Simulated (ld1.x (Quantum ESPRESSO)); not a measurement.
## thorium, TM: configuration errors across variants

ld1.x (Quantum ESPRESSO) 7.5 input, shortened:

```
&input
   title='Th', zed=90., rel=2, dft='PBE', iswitch=3,
   config='[Rn] 5f0 6d2 7s2 7p0', rel_dist='average'
 /
 &inputp
   pseudotype=2, tm=.true., lloc=-1, rcloc=1.20,
   nlcc=.true., rcore=1.20
 /
4
7S  1  0   2.00   0.00  2.90  2.90  0.0
7P  2  1   0.00   0.00  3.70  3.70  0.0
6D  3  2   2.00   0.00  4.10  4.10  0.0
5F  4  3   0.00   0.00  1.50  1.50  0.0
 &test
   configts(1)='5f0 6d2 7s2 7p0'
 /
```

Open shells are filled in proportion to 2j + 1 (rel_dist='average').

All-electron excitation energies from the reference (eV): (1) 5f0 6d2 7s1 7p0 6.890; (2) 5f0 6d2 7s0 7p0 19.067; (3) 5f0 6d3 7s1 7p0 1.424; (4) 5f0 6d1 7s2 7p0 6.188; (5) 5f1 6d1 7s2 7p0 0.347; (6) 5f0 6d2 7s0 7p2 6.544.

Tests that are not counted but printed errors over 1 eV. “base”: 5f0 6d1 7s0 7p0 (solver errors, printed error -5.0 eV). “wave 5f (bound): rc 1.50 bohr becomes 5f (bound): rc 0.96 bohr”: 5f0 6d1 7s0 7p0 (solver errors, printed error -5.0 eV). “core correction a·sin(br)/r model core inside 0.72 bohr”: 5f0 6d1 7s0 7p0 (solver errors, printed error -18.2 eV).

3 further variants failed, have other tests or another functional or relativity, and are left out.

A true bound ghost makes a file unfit for plane-wave use even where its test errors are small: the radial tests pick states by their node count and pass the ghost by. Where a test does run into it, the solver fails or the error is huge.

Errors AE − PS in meV (a dash: test not solved or not reliable):

| change | (1) | (2) | (3) | (4) | (5) | (6) | bound ghosts |
| --- | --- | --- | --- | --- | --- | --- | --- |
| base | -5.4 | -56 | -21 | -24 | -395 | -26 | s, p1/2, p3/2, d5/2, d3/2 |
| wave 5f (bound): rc 1.50 bohr becomes 5f (bound): rc 0.96 bohr | -5.4 | -56 | -21 | -24 | -409 | -26 | f7/2, s, p1/2, p3/2, d5/2, d3/2 |
| core correction a·sin(br)/r model core inside 0.72 bohr | -5.4 | -57 | -21 | -24 | -400 | -26 | s, p1/2, p3/2, d5/2, d3/2 |

Question: Give the same row for: all radii but the core radius scaled by about 1.20 (s 3.50, p 4.46, d 4.94, f 1.80 bohr); local potential all-electron potential smoothed inside 1.44 bohr (lloc = -1).

Answer: -10.0, -75, -17, -22, –, –; bound ghosts: s, p3/2, p1/2. Not counted: 5f1 6d1 7s2 7p0 (solver errors, printed error -16.4 eV); 5f0 6d2 7s0 7p2 (solver errors, printed error -41.7 eV).

Time and hardware: 4 timed runs behind this took 3.2 to 3.5 s of wall time each, on one thread (processor not recorded).
